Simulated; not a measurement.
Charge is removed step by step from the 4f down level of Mc, starting from [Xe] 4f(up 7, down 7) 5d10 5f14 6s2 6p6 6d10 7s2 7p3. Calculated with a radial shooting solver on a logarithmic mesh with Libxc functionals: scalar-relativistic Kohn-Sham, BLYP, spin-polarised, spherical densities, point nucleus; open shells are filled with parallel spins first (spin-orbit coupling, left out, can overturn this in heavy ions). At the starting occupation the eigenvalue is -1128.7 eV. Estimate the energy to remove one whole electron from this level, the eigenvalue at the end, and how far E(n) bends from a straight line.

Answer. Delta-SCF 1151.8 eV; final eigenvalue -1179.7 eV; the deviation from the straight line is -6.368 eV at 0.5 electron removed, the largest on the grid computed. Slater's transition state (half an electron removed) gives 1153.9 eV. Integrating minus the eigenvalue over the occupation (Janak's theorem) gives 1154.0 eV. In this scalar-relativistic scheme the density is built from large components alone, so the theorem holds only approximately. The mean slope of the eigenvalue, de/dn, is 51.0 eV per electron.

Run times: 5 timed runs behind this needed 0.44 to 0.45 s of wall time each (median 0.44 s), on one thread (processor not recorded).
